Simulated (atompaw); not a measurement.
V PAW (atompaw): all-electron and pseudo phase curves

V (Z = 23), PAW, made with atompaw 4.2.0.5 (PBE, scalar-relativistic). Core [Ne], reference 3s2 3p6 3d3 4s1.5 4p0 (charge +0.5). Waves: 3s (bound); 4s (bound); 3p (bound); 4p (bound, empty); 3d (bound); 3d channel at 2.45 Ry. Local part: troulliermartins scheme with l = 3 at 0.5 Ry, radius 1.35 bohr. Core correction: smooth core density matched at 1.30 bohr. Augmentation charge: sinc compensation charge, radius 1.35 bohr; PAW radius 1.85 bohr; waves and projectors: bloechl.

The phase is arctan(r·u′/u) with u = r·R(r), unwrapped; energies in Ry, scanned from -7 to 5 Ry. A pole is an energy at which the radial function vanishes at the test radius. The pseudo phase is shifted by a multiple of π to meet the all-electron one at the reference energy, and phase errors are pseudo minus all-electron; the curves can meet again beyond the range given. Levels narrower than the energy grid can be missing from the lists of poles.

```
channel  radius (bohr)  reference energy (Ry)  poles, all-electron  poles, pseudo  unbroken range about the reference energy with phases within 0.05 rad  phase error 1 Ry above the reference energy (rad)
      s           1.85                  -0.57                -5.12          -5.12                                                              below 4.8                                             -0.003
      p           1.85                  -0.30                -3.04          -3.04                                                        the whole range                                             -0.000
      d           1.85                  -0.64                 0.23           0.23                                                        the whole range                                             +0.000
```

Phases in the d channel:

```json
{"E (Ry)": "-7.00", "all-electron": "1.361", "pseudo": "1.361"}
{"E (Ry)": "-6.52", "all-electron": "1.353", "pseudo": "1.353"}
{"E (Ry)": "-6.04", "all-electron": "1.343", "pseudo": "1.344"}
{"E (Ry)": "-5.56", "all-electron": "1.333", "pseudo": "1.333"}
{"E (Ry)": "-5.08", "all-electron": "1.320", "pseudo": "1.320"}
{"E (Ry)": "-4.60", "all-electron": "1.305", "pseudo": "1.305"}
{"E (Ry)": "-4.12", "all-electron": "1.286", "pseudo": "1.286"}
{"E (Ry)": "-3.64", "all-electron": "1.263", "pseudo": "1.263"}
{"E (Ry)": "-3.16", "all-electron": "1.231", "pseudo": "1.232"}
{"E (Ry)": "-2.68", "all-electron": "1.187", "pseudo": "1.187"}
{"E (Ry)": "-2.20", "all-electron": "1.117", "pseudo": "1.117"}
{"E (Ry)": "-1.72", "all-electron": "0.983", "pseudo": "0.983"}
{"E (Ry)": "-1.24", "all-electron": "0.626", "pseudo": "0.627"}
{"E (Ry)": "-0.76", "all-electron": "-0.543", "pseudo": "-0.543"}
{"E (Ry)": "-0.28", "all-electron": "-1.326", "pseudo": "-1.326"}
{"E (Ry)": "0.20", "all-electron": "-1.561", "pseudo": "-1.561"}
{"E (Ry)": "0.68", "all-electron": "-1.676", "pseudo": "-1.676"}
{"E (Ry)": "1.16", "all-electron": "-1.756", "pseudo": "-1.756"}
{"E (Ry)": "1.64", "all-electron": "-1.829", "pseudo": "-1.829"}
{"E (Ry)": "2.12", "all-electron": "-1.907", "pseudo": "-1.907"}
{"E (Ry)": "2.60", "all-electron": "-2.006", "pseudo": "-2.006"}
{"E (Ry)": "3.08", "all-electron": "-2.152", "pseudo": "-2.151"}
{"E (Ry)": "3.56", "all-electron": "-2.393", "pseudo": "-2.391"}
{"E (Ry)": "4.04", "all-electron": "-2.823", "pseudo": "-2.815"}
{"E (Ry)": "4.52", "all-electron": "-3.434", "pseudo": "-3.418"}
{"E (Ry)": "5.00", "all-electron": "-3.921", "pseudo": "-3.905"}
```

Timing: the atompaw run behind this took 2.2 s on one thread (processor not recorded).
